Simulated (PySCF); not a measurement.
H₆Al₂O₄, singlet, at the geometry of the source list; DF-TPSS/def2-SVP run with PySCF.

PySCF was given this input:
```python
from pyscf import gto, scf, dft

mol = gto.Mole()
mol.atom = '''
    Al    1.266300   -0.061900   -0.022200
    Al   -1.271500    0.060800    0.027000
    H    -0.057300    1.227500    0.023900
    O     2.015800   -0.002900    1.430800
    H     2.377700    0.039300    2.300900
    O     1.953600    0.017400   -1.505100
    H     2.259000    0.035900   -2.398000
    H     0.053000   -1.223800   -0.006600
    O    -1.977700   -0.035400    1.499800
    H    -2.267600   -0.076500    2.397300
    O    -2.010000    0.016000   -1.432300
    H    -2.341300    0.003600   -2.315500
'''
mol.basis = 'def2-svp'
mol.charge = 0
mol.spin = 0
mol.verbose = 4
mol.build()

mf = dft.RKS(mol)
mf.xc = 'tpss'
mf.DIIS = scf.ADIIS
mf = mf.density_fit(auxbasis='def2-universal-jkfit')
mf.kernel()
mf.analyze()
```

Write the output that PySCF gives for this input, abridged.


```
PySCF version 2.14.0

[INPUT] verbose = 4
[INPUT] num. atoms = 12
[INPUT] num. electrons = 64
[INPUT] charge = 0
[INPUT] spin (= nelec alpha-beta = 2S) = 0
[INPUT] symmetry False subgroup None
[INPUT] Mole.unit = angstrom
[INPUT] Symbol           X                Y                Z      unit          X                Y                Z       unit  Magmom
[...]
nuclear repulsion = 361.32857280772
number of shells = 58
number of NR pGTOs = 210
number of NR cGTOs = 122
basis = def2-svp
ecp = {}

******** <class 'pyscf.df.df_jk.DFRKS'> ********
method = DFRKS
initial guess = minao
damping factor = 0
level_shift factor = 0
DIIS = <class 'pyscf.scf.diis.ADIIS'>
diis_start_cycle = 1
diis_space = 8
diis_damp = 0
SCF conv_tol = 1e-09
SCF conv_tol_grad = None
SCF max_cycles = 50
direct_scf = False
XC library pyscf.dft.libxc version 7.1.2
    S. Lehtola, C. Steigemann, M. J. T. Oliveira, and M. A. L. Marques,  SoftwareX 7, 1–5 (2018)
XC functionals = tpss
    J. Tao, J. P. Perdew, V. N. Staroverov, and G. E. Scuseria,  Phys. Rev. Lett. 91, 146401 (2003)
    J. P. Perdew, J. Tao, V. N. Staroverov, and G. E. Scuseria,  J. Chem. Phys. 120, 6898 (2004)
    J. Tao, J. P. Perdew, V. N. Staroverov, and G. E. Scuseria,  Phys. Rev. Lett. 91, 146401 (2003)
    J. P. Perdew, J. Tao, V. N. Staroverov, and G. E. Scuseria,  J. Chem. Phys. 120, 6898 (2004)
radial grids:
    Treutler-Ahlrichs [JCP 102, 346 (1995); DOI:10.1063/1.469408] (M4) radial grids

becke partition: Becke, JCP 88, 2547 (1988); DOI:10.1063/1.454033
pruning grids: <function nwchem_prune>
grids dens level: 3
symmetrized grids: False
atomic radii adjust function: <function treutler_atomic_radii_adjust>
small_rho_cutoff = 0
Set gradient conv threshold to 3.16228e-05
Initial guess from minao.
tot grids = 153536
init E= -789.614758635045
[...]
cycle= 1 E= -788.71218658501  delta_E= 0.903  |g|=  1.7  |ddm|= 3.59
[...]
cycle= 2 E= -786.862814258694  delta_E= 1.85  |g|= 3.39  |ddm|= 5.14
[...]
cycle= 3 E= -789.111228631665  delta_E= -2.25  |g|= 0.863  |ddm|= 3.41
[...]
cycle= 4 E= -789.208172052469  delta_E= -0.0969  |g|= 0.452  |ddm|= 1.06
[...]
cycle= 5 E= -789.237380960848  delta_E= -0.0292  |g|= 0.214  |ddm|= 0.533
[...]
cycle= 6 E= -789.24328854161  delta_E= -0.00591  |g|= 0.121  |ddm|= 0.274
[...]
cycle= 7 E= -789.245767947386  delta_E= -0.00248  |g|= 0.0447  |ddm|= 0.135
[...]
cycle= 8 E= -789.24587228565  delta_E= -0.000104  |g|= 0.0387  |ddm|= 0.0673
[...]
cycle= 9 E= -789.24615880097  delta_E= -0.000287  |g|= 0.00404  |ddm|= 0.034
[...]
cycle= 10 E= -789.246151582406  delta_E= 7.22e-06  |g|= 0.00741  |ddm|= 0.0094
[...]
cycle= 11 E= -789.246161304944  delta_E= -9.72e-06  |g|= 0.00165  |ddm|= 0.00469
[...]
cycle= 12 E= -789.246161522745  delta_E= -2.18e-07  |g|= 0.00124  |ddm|= 0.0024
[...]
cycle= 13 E= -789.246161793724  delta_E= -2.71e-07  |g|= 0.000261  |ddm|= 0.0012
[...]
cycle= 14 E= -789.246161760587  delta_E= 3.31e-08  |g|= 0.000491  |ddm|= 0.000612
[...]
cycle= 15 E= -789.246161805213  delta_E= -4.46e-08  |g|= 0.000107  |ddm|= 0.000311
[...]
cycle= 16 E= -789.246161805537  delta_E= -3.24e-10  |g|= 0.000102  |ddm|= 0.000171
[...]
cycle= 17 E= -789.246161807169  delta_E= -1.63e-09  |g|= 4.39e-05  |ddm|= 4.71e-05
[...]
cycle= 18 E= -789.246161807549  delta_E= -3.8e-10  |g|= 5.52e-06  |ddm|= 3.19e-05
[...]
Extra cycle  E= -789.246161807539  delta_E= 1e-11  |g|= 8.95e-06  |ddm|= 1.3e-05
converged SCF energy = -789.246161807539
**** SCF Summaries ****
Total Energy =                        -789.246161807539011
Nuclear Repulsion Energy =             361.328572807719922
One-electron Energy =                -1814.296594834776442
Two-electron Energy =                  663.721860219517680
Two-electron Coulomb Energy =          738.034602633178793
DFT Exchange-Correlation Energy =      -74.312742413661141
HOMO-LUMO gap [eV] =                     6.094828859193814
**** MO energy ****
[...]
 ** Mulliken pop on meta-lowdin orthogonal AOs  **
 ** Mulliken pop  **
 ** Mulliken atomic charges  **
charge of    0Al =      0.93827
charge of    1Al =      0.93944
charge of    2H =     -0.18631
charge of    3O =     -0.71951
charge of    4H =      0.34332
charge of    5O =     -0.71946
charge of    6H =      0.34319
charge of    7H =     -0.18664
charge of    8O =     -0.71918
charge of    9H =      0.34314
charge of   10O =     -0.71951
charge of   11H =      0.34325
Dipole moment(X, Y, Z, Debye):  0.08754,  0.00597, -0.00251
```
